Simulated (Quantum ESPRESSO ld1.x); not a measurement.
The radon ion Rn3+, 83 electrons, occupied as [Hg] 6p3. Method: scalar-relativistic Kohn-Sham, LDA (Slater exchange, Perdew-Zunger correlation), spin-polarised, spherical densities, point nucleus; open shells are filled with parallel spins first; computed with ld1.x of Quantum ESPRESSO 7.5. Some entries of the table are withheld. Estimate them.

orbital  occ.  eigenvalue (eV)  <1/r> (bohr^-1)
1s up       1         -98609.2            109.4
1s down     1         -98609.2            109.4
2s up       1         -17983.5            25.73
2s down     1         -17983.4            25.73
2p up       3         -15253.5            22.17
2p down     3         -15253.4            22.17
3s up       1         -4433.96            9.518
3s down     1         -4433.91            9.518
3p up       3         -3662.47            8.502
3p down     3         -3662.40            8.502
3d up       5         -2923.83            7.948
3d down     5         -2923.77            7.948
4s up       1         -1080.28            4.126
4s down     1         -1080.20            4.126
4p up       3         -827.735            3.678
4p down     3         -827.642            3.678
4d up       5         -550.737            3.317
4d down     5         -550.635            3.317
4f up       7         -248.605            2.951
4f down     7         -248.496            2.952
5s up       1         -233.298            1.797
5s down     1         -233.067            1.797
5p up       3         -159.256            1.547
5p down     3         -158.992            1.548
5d up       5         -77.6683            1.225
5d down     5         -77.1613            1.231
6s up       1         -52.0715           0.7290
6s down     1         -50.2380           0.7367
6p up       3         -35.7149           0.5918
6p down     0         -33.6412           0.5920
6d up       0              (1)           0.4192
7s up       0         -18.6849           0.3466
7s down     0         -17.7931           0.3332
6d down     0              (2)           0.4002
5f up       0         -15.5655           0.5471
5f down     0         -13.9529           0.5408
7p up       0         -13.8765              (3)
7p down     0         -13.3403              (4)

Answer. 
(1) 6d up eigenvalue (eV): -19.1534
(2) 6d down eigenvalue (eV): -17.5689
(3) 7p up <1/r> (bohr^-1): 0.2870
(4) 7p down <1/r> (bohr^-1): 0.2769

The calculation behind this took 1.9 s on one thread (processor not recorded).
